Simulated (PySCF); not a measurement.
Finite-field polarisability of C+ (carbon, charge +1)

[He] 2s2 2p1, 2P determinant. Computed with PySCF 2.14 in aug-cc-pVTZ-DK, with scalar relativity by spin-free X2C-1e. Frozen: 1s2. Energy changes in a uniform field (μhartree):

```csv
axis,F (au),HF,MP2,CCSD,CCSD(T)
x,0.0056,-99.858,-89.716,-88.935,-88.961
x,0.0112,-399.420,-359.056,-355.804,-355.905
y,0.0057,-99.838,-94.892,-91.593,-91.574
y,0.0114,-399.413,-379.662,-366.483,-366.404
```

By symmetry the remaining axis equals x.

Derive α along x at CCSD(T) from the two fields.

With ΔE = −αF²/2 − γF⁴/24, α = −(16 ΔE(F) − ΔE(2F))/(6F²) = 5.673 bohr³.

And the mean polarisability at each level?

The components xx, yy, zz at CCSD(T) are 5.673, 5.636, 5.673, the third axis being equal by symmetry to one of the two computed. Means: HF 6.294, MP2 5.761, CCSD 5.660, CCSD(T) 5.661 bohr³.
